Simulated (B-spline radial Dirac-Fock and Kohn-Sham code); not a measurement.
## Core-level shifts of californium with charge state

These are calculated numbers from an atomic code on a B-spline grid; the model is ΔSCF Dirac-Fock with Breit, self-energy and vacuum polarisation, finite nucleus, configuration average. Each ion is free and in its tabulated ground configuration. No correlation.

Reference: Cf²⁴⁺, [Xe] 4f14 5d6, with L2 (2p1/2) 25729.0 eV, L3 (2p3/2) 20526.7 eV, M2 (3p1/2) 6970.9 eV, N1 (4s) 2421.7 eV, N7 (4f7/2) 1120.2 eV, Kα1 (K-L3) 115030.1 eV, Kβ1 (K-M3) 129815.7 eV, Lα1 (L3-M5) 15661.4 eV. Shifts from it, in eV (a dash: the subshell is empty, belongs to an open shell averaged over j, or its hole state is left out as unreliable):

| ion | configuration | L2 (2p1/2) | L3 (2p3/2) | M2 (3p1/2) | N1 (4s) | N7 (4f7/2) | Kα1 | Kβ1 | Lα1 |
| --- | --- | --- | --- | --- | --- | --- | --- | --- | --- |
| Cf²⁵⁺ | [Xe] 4f14 5d5 | +43.5 | +43.4 | +41.9 | +39.7 | +39.4 | +0.12 | +1.86 | +1.54 |
| Cf²⁶⁺ | [Xe] 4f14 5d4 | +87.8 | +87.5 | +84.6 | +80.0 | +79.3 | +0.27 | +3.83 | +3.17 |
| Cf²⁷⁺ | [Xe] 4f14 5d3 | +132.9 | +132.4 | +127.9 | +120.8 | +119.8 | +0.42 | +5.91 | +4.88 |
| Cf²⁸⁺ | [Xe] 4f14 5d2 | +178.7 | +178.0 | +171.9 | +162.2 | +160.8 | +0.60 | +8.10 | +6.67 |
| Cf²⁹⁺ | [Xe] 4f14 5d1 | +225.3 | +224.4 | +216.6 | +204.2 | +202.4 | +0.80 | +10.40 | +8.54 |
| Cf³⁰⁺ | [Xe] 4f14 | +272.6 | +271.6 | +261.9 | +246.7 | +244.5 | +1.01 | +12.82 | +10.50 |
| Cf³¹⁺ | [Kr] 4d10 4f14 5s2 5p5 | +324.0 | +322.4 | +310.3 | +292.0 | +289.7 | +4.14 | +18.76 | +12.86 |
| Cf³²⁺ | [Kr] 4d10 4f14 5s2 5p4 | +376.1 | +373.8 | +359.2 | +337.8 | +335.4 | +7.44 | +24.98 | +15.24 |

Over this range L2 (2p1/2) moves by +376.1 eV and Kα1 by +7.4 eV: a line is a difference of two levels that shift in the same direction.
